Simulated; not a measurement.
C8H10O can be A, `CCOc1ccccc1`, or B, `Cc1ccc(O)cc1C`.

Isolated molecules relaxed with PBE0-D4/def2-TZVP; ΔE leaves out vibrations. CCSD(T)/CBS adds triple-zeta CCSD(T) − MP2 to the extrapolated MP2 energy (def2 sets, frozen cores). DFT in def2-TZVPP. B3LYP here is the variant with VWN-RPA as its local correlation; programs differ in this. One conformer a species, not always the lowest.

(1) Which isomer does CCSD(T)/CBS put lower? Give the gap. (An estimate is asked.)

(2) Give E(B) − E(A) in kcal/mol with MP2/def2-TZVPP, B3LYP-D4, B2PLYP, r2SCAN-D4, HF/def2-TZVPP, PBE0-D4, CCSD(T)/def2-TZVPP. (Best estimate.)

Largest T1 diagnostic: 0.011.

Results:

(1) Computed: B, by 11.8 kcal/mol.

(2) Computed: MP2/def2-TZVPP -13.5, B3LYP-D4 -10.7, B2PLYP -10.5, r2SCAN-D4 -11.7, HF/def2-TZVPP -7.4, PBE0-D4 -12.4, CCSD(T)/def2-TZVPP -11.4. None reverses the order clearly.

Leaving LDA and LC-ωPBE aside and taking each functional with its dispersion term where it has one, the values, not all of them listed here, spread over 2.3 kcal/mol, from revPBE-D4 to BHLYP-D4. LDA lies −1.6 kcal/mol from PBE without D4. In def2-TZVPP, CCSD(T) changes the Hartree–Fock value by −4.1 kcal/mol (the triples alone add −0.5 kcal/mol) and MP2 changes it by −6.2 kcal/mol.

Wall-clock times of runs on species here (19 atoms): BHLYP-D4/def2-TZVPP single point (2 runs), 2.2 s each; CCSD(T)/def2-TZVPP single point (2 runs), 26 to 32 s each. They ran on one NVIDIA H100 GPU, with 2 threads of AMD EPYC 7R13. The hosts and some GPUs were shared, and the program was a development build.
